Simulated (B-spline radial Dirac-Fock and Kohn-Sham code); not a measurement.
These are calculated numbers from a radial B-spline solver; the model is Dirac-Fock (average of configuration) total-energy differences with a finite nucleus, the Breit interaction including its frequency dependence, and self-energy and vacuum-polarisation corrections. Free neutral atoms.

Question: Order these X-ray lines by photon energy, lowest first.
A. Hg Lγ5
B. Pu Lγ1
C. Mo Kα2
D. Cf Lγ2
E. Lr Lη
F. Ra Lα1

Answer: F (12336.8 eV), A (13400.0 eV), C (17372.9 eV), E (21168.1 eV), B (21413.5 eV), D (24389.6 eV).
